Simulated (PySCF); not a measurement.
Ligand exchange on a metal centre used in film growth or etching (Zr Cl-CH3). All species are isolated molecules in the gas phase. One relaxed conformer stands for each flexible species; it need not be the lowest.

The HOMO from two functionals at the same geometries (BP86-D3(BJ)/def2-SVP), both in PySCF: PBE-D3(BJ)/def2-TZVP and TPSSh-D3(BJ)/def2-TZVP. 

```
species                                      PBE-D3(BJ)/def2-TZVP (eV)  TPSSh-D3(BJ)/def2-TZVP (eV)
-------------------------------------------  -------------------------  ---------------------------
0 of 4 Cl replaced by CH3 ([Zr(Cl)4])                            -8.34                        -9.01
2 of 4 Cl replaced by CH3 ([Zr(Cl)2(CH3)2])                      -6.85                        -7.49
3 of 4 Cl replaced by CH3                                        -6.48                        -7.11
4 of 4 Cl replaced by CH3 ([Zr(CH3)4])                           -6.10                        -6.71
```

Over these rows, drawn at random from the members with no instability flagged (it was tested for open shells, ions and some series alone), PBE minus TPSSh-D3(BJ): mean +0.63 eV, from +0.61 eV to +0.67 eV.
